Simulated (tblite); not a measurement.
C33H6 at step 6 of a GFN2-xTB optimisation (tblite, gas phase), coordinates in Å:

```
  1 C     1.300   -1.138    2.509
  2 C     2.124    0.000    2.539
  3 C     1.300    1.137    2.510
  4 C    -0.118    0.718    2.272
  5 C    -0.117   -0.718    2.270
  6 C    -0.589   -1.443    1.141
  7 C     0.586   -2.228    0.692
  8 C     1.754   -1.940    1.426
  9 C     2.855   -1.258    0.707
 10 C     3.012    0.000    1.373
 11 C     2.856    1.259    0.707
 12 C     1.753    1.941    1.427
 13 C     0.587    2.226    0.692
 14 C    -0.588    1.443    1.143
 15 C    -1.372    1.098    0.004
 16 C    -1.372   -1.096    0.003
 17 C    -0.591   -1.442   -1.141
 18 C     0.585   -2.224   -0.690
 19 C     1.751   -1.940   -1.426
 20 C     2.855   -1.259   -0.708
 21 C     3.012    0.001   -1.374
 22 C     2.855    1.259   -0.708
 23 C     1.751    1.940   -1.426
 24 C     0.584    2.228   -0.692
 25 C    -0.590    1.444   -1.138
 26 C    -0.121   -0.716   -2.268
 27 C     1.297   -1.137   -2.509
 28 C     2.121    0.001   -2.538
 29 C     1.296    1.138   -2.510
 30 C    -0.122    0.719   -2.269
 31 C    -2.440    0.001    0.001
 32 C    -3.339   -0.003   -1.240
 33 H    -3.132    0.820   -1.913
 34 H    -4.373    0.099   -0.946
 35 H    -3.277   -0.928   -1.798
 36 C    -3.331    0.000    1.241
 37 H    -4.065    0.791    1.168
 38 H    -2.797    0.127    2.175
 39 H    -3.899   -0.920    1.292
```

The bonding changed from the starting structure during the optimisation; the coordinates given are those used.

Q: What are the forces on the atoms (eV/Å)?

A: 
```
  1 C    -0.09    0.03   -0.14
  2 C    -0.08   -0.03    0.26
  3 C    -0.08    0.03   -0.16
  4 C    -0.17   -0.11   -0.42
  5 C    -0.21    0.07   -0.45
  6 C     0.28   -0.47    0.55
  7 C    -0.10   -0.32   -0.17
  8 C    -0.32    0.19   -0.25
  9 C    -0.13    0.12   -0.13
 10 C     0.24    0.01    0.25
 11 C    -0.17   -0.12   -0.14
 12 C    -0.28   -0.23   -0.25
 13 C    -0.10    0.38   -0.21
 14 C     0.24    0.47    0.47
 15 C     0.23   -0.50   -0.02
 16 C     0.26    0.52   -0.03
 17 C     0.25   -0.47   -0.44
 18 C    -0.11   -0.38    0.16
 19 C    -0.28    0.24    0.22
 20 C    -0.15    0.13    0.13
 21 C     0.20   -0.01   -0.30
 22 C    -0.16   -0.11    0.16
 23 C    -0.31   -0.22    0.20
 24 C    -0.07    0.34    0.25
 25 C     0.24    0.45   -0.51
 26 C    -0.22    0.07    0.43
 27 C    -0.09    0.00    0.18
 28 C    -0.09    0.01   -0.26
 29 C    -0.03    0.01    0.21
 30 C    -0.20   -0.08    0.45
 31 C     0.84    0.02    0.02
 32 C     0.01   -0.01   -0.11
 33 H     0.28    0.08   -0.07
 34 H    -0.26    0.05    0.15
 35 H     0.26   -0.15   -0.06
 36 C     0.05   -0.01    0.10
 37 H    -0.01    0.36   -0.04
 38 H     0.23   -0.04   -0.02
 39 H     0.07   -0.32   -0.02
```

Run time: the GFN2-xTB geometry optimisation behind this (39 atoms in its input) needed 13 s of wall time on 2 threads of Intel Xeon Platinum 8259CL, with a peak memory of 0.17 GiB. The host was shared with other jobs.
